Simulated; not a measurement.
Question: Bk II, 96 electrons, occupied as [Rn] 5f9 7s1. All-electron calculation, Dirac Kohn-Sham, HCTH/407, spin-unpolarised, spherical densities, point nucleus; open shells are shared between the two j in proportion to 2j + 1. Program: a radial shooting solver on a logarithmic mesh with Libxc functionals.

Spin-orbit splittings of the eigenvalues, e(l+1/2) - e(l-1/2), with zeta = 2 splitting/(2l+1) and mean radii in bohr:

shell  occ.  splitting (eV)  zeta (eV)  <r> j=l-1/2  <r> j=l+1/2
2p        6            5001       3334      0.04175      0.05270
3p        6            1169      779.5       0.1270       0.1466
3d       10           229.8      91.91       0.1260       0.1317
4p        6           313.4      209.0       0.2907       0.3286
4d       10           56.55      22.62       0.3230       0.3340
4f       14               ?          ?       0.3184       0.3237
5p        6           79.04      52.69       0.6210       0.7014
5d       10           11.77      4.708       0.7726       0.8005
5f        9           1.493     0.4265        1.202        1.249
6p        6           12.27      8.182        1.485        1.752

Estimate the 4f splitting.

Answer: 15.42 eV (zeta = 4.405 eV).

Cost: the run behind this took 0.2 s on one thread (processor not recorded).
